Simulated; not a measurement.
All-electron atom: Sn4+ in [Ar] 3d10 4s1 4p6 4d10 5s1 (not the ground configuration). Method: scalar-relativistic Kohn-Sham, exchange-only PBE, spin-polarised, spherical densities, finite nucleus; open shells are filled with parallel spins first (spin-orbit coupling, left out, can overturn this in heavy ions); Fermi nuclear charge, rms radius 4.6519 fm; computed with a radial shooting solver on a logarithmic mesh with Libxc functionals.

Normalised radial functions P(r) = r R(r), r in bohr:

| r | 4p down | 4d down | 5s up |
|---|---|---|---|
| 0.004642 | 0.0150 | 0.0002 | 0.0759 |
| 0.006142 | 0.0243 | 0.0004 | 0.0904 |
| 0.008062 | 0.0388 | 0.0008 | 0.1039 |
| 0.01067 | 0.0618 | 0.0017 | 0.1146 |
| 0.01411 | 0.0966 | 0.0036 | 0.1180 |
| 0.01853 | 0.1455 | 0.0074 | 0.1089 |
| 0.02451 | 0.2136 | 0.0153 | 0.0805 |
| 0.03243 | 0.2977 | 0.0308 | 0.0278 |
| 0.04257 | 0.3827 | 0.0588 | -0.0450 |
| 0.05632 | 0.4447 | 0.1092 | -0.1281 |
| 0.07452 | 0.4316 | 0.1905 | -0.1868 |
| 0.09861 | 0.2869 | 0.3062 | -0.1755 |
| 0.1294 | -0.0027 | 0.4381 | -0.0668 |
| 0.1713 | -0.3859 | 0.5484 | 0.1204 |
| 0.2266 | -0.6609 | 0.5519 | 0.2725 |
| 0.2974 | -0.5897 | 0.3707 | 0.2435 |
| 0.3935 | -0.0741 | -0.0288 | -0.0171 |
| 0.5207 | 0.6637 | -0.5401 | -0.3421 |
| 0.6834 | 1.1652 | -0.9416 | -0.4267 |
| 0.9043 | 1.1672 | -1.0683 | -0.1163 |
| 1.196 | 0.7739 | -0.8878 | 0.4127 |
| 1.583 | 0.3459 | -0.5570 | 0.7905 |
| 2.078 | 0.1040 | -0.2657 | 0.7954 |
| 2.749 | 0.0177 | -0.0860 | 0.5078 |
| 3.638 | 0.0015 | -0.0169 | 0.1997 |
| 4.775 | 0.0001 | -0.0019 | 0.0452 |
| 6.318 | 0.0000 | -0.0001 | 0.0046 |

4p down: eigenvalue -137.62 eV, 2 radial nodes at r = 0.129, 0.405 bohr, <r> = 0.874 bohr, 90 % of the charge inside 1.28 bohr. 4d down: eigenvalue -72.256 eV, 1 radial node at r = 0.387 bohr, <r> = 1.04 bohr, 90 % of the charge inside 1.59 bohr. 5s up: eigenvalue -48.885 eV, 4 radial nodes at r = 0.0363, 0.144, 0.388, 0.965 bohr, <r> = 2.00 bohr, 90 % of the charge inside 2.85 bohr.

Time and hardware: the calculation behind this took 0.23 s (wall time) on one thread (processor not recorded).
